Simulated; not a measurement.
H$_{4}$Al$_{2}$F$_{4}$N$_{2}$, singlet, at a GFN2-xTB geometry (such geometries of metal compounds can be far from the true shape); WB97X/STO-3G.

Input for the program:
Input:
```yaml
crystal:
  periodic: [false, false, false]
  atoms:
    - {symbol: Al, position_ang: [1.33960302, -0.03754370, -0.02290209]}
    - {symbol: Al, position_ang: [-1.33960302, 0.03754370, 0.02290209]}
    - {symbol: N, position_ang: [0.03897850, 1.40301869, -0.02003304]}
    - {symbol: H, position_ang: [0.04165688, 2.00172129, -0.84482882]}
    - {symbol: H, position_ang: [0.07019173, 2.02423356, 0.78734413]}
    - {symbol: F, position_ang: [2.12685349, -0.03881342, 1.41993496]}
    - {symbol: F, position_ang: [2.07594863, -0.07897428, -1.49178681]}
    - {symbol: N, position_ang: [-0.03897850, -1.40301869, 0.02003304]}
    - {symbol: H, position_ang: [-0.07019173, -2.02423356, -0.78734413]}
    - {symbol: H, position_ang: [-0.04165688, -2.00172129, 0.84482882]}
    - {symbol: F, position_ang: [-2.07594863, 0.07897428, 1.49178681]}
    - {symbol: F, position_ang: [-2.12685349, 0.03881342, -1.41993496]}
basis:
  gaussian:
    orbitals: STO-3G
hamiltonian:
  xc: {name: wB97X}
```

Write the output that the program gives for this input, abridged.


```
Functional definition: wB97X
675 factors; integrals over basis functions are off by at most 5.9e-5 eV
230 factors; integrals over basis functions are off by at most 7.5e-7 eV
mean field evaluation 1: about -26751.4766 eV, gradient 3.8e1 eV
mean field evaluation 2: about -26756.4469 eV, gradient 2.0e1 eV
mean field evaluation 4: about -26757.5935 eV, gradient 9.1e-1 eV
mean field evaluation 8: about -26757.5549 eV, gradient 2.0e-3 eV
mean field -26757.55493006 eV, -983.3220067577 hartree, gradient 4.3e-5 eV, S^2 0.000000; 0 other end points of the search recorded, 0 dependent functions left out
reference -26757.55491205 eV, -983.3220060956 hartree; 40, 40 occupied and 12, 12 virtual orbitals, 675 factors
Total energy: -26757.55491205 eV, -983.3220060956 hartree
```
